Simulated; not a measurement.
Neutral astatine inside a hard spherical wall (all orbitals vanish at R), configuration held at [Hg] 6p5 and not refilled when levels cross. Method: scalar-relativistic Kohn-Sham, LDA (Slater exchange, Perdew-Wang correlation), spin-unpolarised, spherical densities, finite nucleus; Fermi nuclear charge, rms radius 5.5391 fm; computed with a radial shooting solver on a logarithmic mesh with Libxc functionals. Eigenvalues in eV, with the zero of energy where the potential of the charges vanishes at infinity; a dash marks a level that is unbound or too diffuse for the functional's potential to be trusted. A positive occupied level is held by the wall or, in an anion where self-interaction has pushed it up, behind a barrier. The pressure on the wall is -dE/dV.

R (bohr)  E (hartree)  kinetic (hartree)    e(5p)    e(5d)    e(6s)   e(6p)  e(7s, empty)  e(6d, empty)  pressure (GPa)
free      -22848.0001          26076.159  -116.92  -39.747  -19.636  -6.850        -0.724             -               0
15        -22848.0001          26076.159  -116.92  -39.747  -19.636  -6.850        -0.692         1.075        < 0.0001
8         -22847.9981          26076.180  -116.80  -39.633  -19.536  -6.757         0.582         2.608           0.103
6         -22847.9670          26076.403  -115.90  -38.744  -18.790  -5.995         4.370         5.231            3.01
4         -22847.3995          26079.318  -109.45  -32.580  -13.552   0.499        26.851        18.163             135
3.5       -22846.6766          26082.561  -104.75  -28.179   -9.248   6.306        44.803        28.120             412
2.5       -22840.0404          26109.365  -81.705   -6.550   19.217  44.447        146.16        85.103            6000
1.5       -22760.8684          26373.678   28.294   117.42   265.16  336.69        736.26        428.87          261000

Time and hardware: 8 timed runs behind this took 0.15 to 0.17 s of wall time each (median 0.16 s), on one thread (processor not recorded).
